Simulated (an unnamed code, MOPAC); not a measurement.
Molecule: CaCl, net charge 0, doublet state. SMILES: [Cl][Ca]
Geometry: optimised at B3LYP-D3(BJ)/def2-TZVP (unnamed code).

Wanted: vertical ionisation energy to the singlet, in eV. Conventions: each state is the SCF solution reached for its charge and spin; non-relativistic; no spin-orbit coupling; 6-31G* and kin with 6d, 5d where marked; open shells spin-unrestricted. Ab initio and DFT rows: single points at B3LYP-D3(BJ) geometries (unnamed code). Semi-empirical rows: differences of heats of formation at the shared geometry for vertical values. The spin state of an ion or metal species was assumed, not searched.

```csv
species,coefficient,"E at B3LYP/6-31G* (unnamed code), Eh","E at wB97M-V/def2-TZVPD (unnamed code), Eh","heat of formation at AM1 (MOPAC), kcal/mol"
"charge 1, singlet",+1,-1137.60206,-1137.58962,126.61
"charge 0, doublet",-1,-1137.82836,-1137.80756,-30.98
```

 1 Eh = 27.2114 eV and 1 eV = 23.0605 kcal/mol.

Work the quantity out at each level.


- B3LYP/6-31G*: the sum of coefficient times E is 0.22630 Eh, or 6.158 eV. Result: 6.16 eV.
- wB97M-V/def2-TZVPD: the sum of coefficient times E is 0.21794 Eh, or 5.930 eV. Result: 5.93 eV.
- AM1: the sum of coefficient times heat of formation is 157.59 kcal/mol, or 6.83 eV.
